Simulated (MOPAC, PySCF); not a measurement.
[Ti(Cl)(CH3)3], neutral singlet in the gas phase. 

Cartesian coordinates (Å):
```xyz
14

Ti    -0.0086    -0.0224    -0.0007
Cl    -0.4496    -2.1805    -0.1154
C     -1.1928     0.9146     1.3958
H     -0.8509     0.6397     2.4174
H     -2.2576     0.6227     1.2734
H     -1.0898     2.0138     1.2558
C     -0.3316     0.9094    -1.8056
H      0.1221     1.9246    -1.7578
H     -1.4251     1.0026    -1.9843
H      0.1294     0.3352    -2.6374
C      1.9502     0.3178     0.5264
H      2.0577     1.3942     0.7877
H      2.6128     0.0794    -0.3340
H      2.2403    -0.3069     1.3980
```
Charge 0, spin multiplicity 1.

All levels are single points at this geometry (PBE-D3(BJ)/def2-SVP); Pople sets use spherical d functions. Orbital energies aren't observables, and empty levels follow the basis.

```csv
level,HOMO (eV),LUMO (eV),gap (eV),dipole (D),"vertical IE, Delta-SCF (eV)"
B3LYP-D3(BJ)/def2-TZVP in PySCF,-7.74,-2.28,5.47,1.87,–
PBE-D3(BJ)/def2-TZVP in PySCF,-6.56,-3.21,3.35,1.73,–
TPSSh-D3(BJ)/def2-TZVP in PySCF,-7.22,-2.61,4.62,1.84,–
B3LYP/3-21G in PySCF,-7.75,-2.08,5.66,2.92,–
B3LYP/6-311+G** (LANL2DZ on Ti) in PySCF,-7.91,-2.49,5.42,2.18,–
B3LYP/6-31G* (LANL2DZ on Ti) in PySCF,-7.72,-2.29,5.43,2.41,9.72
B3LYP/LANL2DZ in PySCF,-7.85,-2.36,5.49,2.71,–
M06-2X/6-31G* (LANL2DZ on Ti) in PySCF,-9.33,-1.14,8.19,2.63,–
PBE/6-31G* (LANL2DZ on Ti) in PySCF,-6.50,-3.15,3.35,2.26,–
HF/3-21G in PySCF,-11.54,1.74,13.28,3.40,–
HF/STO-3G in PySCF,-9.90,6.40,16.31,1.80,–
PM6 in MOPAC,-9.24,-1.44,7.80,1.64,–
PM7 in MOPAC,-9.78,-1.43,8.35,1.74,–
```
